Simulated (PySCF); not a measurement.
FH8NSi3. Atoms are numbered in the order given.

```xyz
13

Si    -1.3090    -0.8220    -0.1597
F     -2.9492    -0.6366    -0.1576
Si    -0.2301     1.2569     0.0873
Si     1.9696     0.4962     0.4225
N      1.9713    -1.0254    -0.4715
H     -0.9415    -1.4623    -1.4699
H     -0.9601    -1.7345     0.9818
H     -0.7658     2.0348     1.2602
H     -0.3822     2.0933    -1.1578
H      3.0482     1.4994     0.0710
H      2.1568     0.1269     1.8699
H      1.8614    -0.9744    -1.4892
H      2.6999    -1.7109    -0.2475
```

Geometry optimised at PBE-D3(BJ)/def2-SVP. This is a generated structure with no PubChem entry under its InChIKey; it may be hypothetical. One conformer was computed; it need not be the lowest.

The numbers are results of PBE/def2-TZVP run with PySCF, not measurements.

ESP charges are fitted to the potential on shells at 1.4 to 2.0 van der Waals radii. Atomic charges (e):

| atom | IAO | meta-Löwdin | Mulliken | ESP fit | Löwdin |
|---|---|---|---|---|---|
| Si1 | 0.77 | ? | 0.40 | 0.45 | 0.06 |
| F2 | -0.53 | -0.49 | -0.31 | -0.27 | -0.03 |
| Si3 | 0.07 | ? | -0.04 | -0.02 | 0.04 |
| Si4 | 0.58 | ? | 0.20 | 0.39 | 0.04 |
| N5 | -0.82 | -0.69 | -0.59 | -0.94 | -0.27 |
| H6 | -0.12 | -0.09 | -0.05 | -0.08 | -0.04 |
| H7 | -0.11 | -0.08 | -0.03 | -0.07 | -0.03 |
| H8 | -0.06 | -0.04 | 0.00 | -0.02 | -0.01 |
| H9 | -0.07 | -0.05 | 0.00 | -0.02 | -0.02 |
| H10 | -0.13 | ? | -0.03 | -0.10 | -0.04 |
| H11 | -0.10 | ? | -0.02 | -0.06 | -0.02 |
| H12 | 0.26 | 0.23 | 0.24 | 0.37 | 0.16 |
| H13 | 0.27 | 0.24 | 0.24 | 0.39 | 0.16 |

Question: Complete the blanks. (An estimate is asked for; the answer gives what the named calculation found.)

Answer: 
- Si1, meta-Löwdin: 0.66
- Si3, meta-Löwdin: 0.03
- Si4, meta-Löwdin: 0.47
- H10, meta-Löwdin: -0.10
- H11, meta-Löwdin: -0.08

Question: Give the Mayer and Wiberg (Löwdin basis) orders of the bonds. (Estimate from the structure and the level; the computed values follow.)

Answer: 
```
bond     Mayer  Wiberg
-------  -----  ------
Si1–F2    1.08    1.69
Si1–Si3   0.94    1.12
Si3–Si4   0.94    1.12
Si4–N5    1.13    1.51
Si1–H6    0.90    0.94
Si1–H7    0.91    0.94
Si3–H8    0.93    0.93
Si3–H9    0.92    0.93
Si4–H10   0.90    0.93
Si4–H11   0.93    0.92
N5–H12    0.91    0.95
N5–H13    0.91    0.95
```
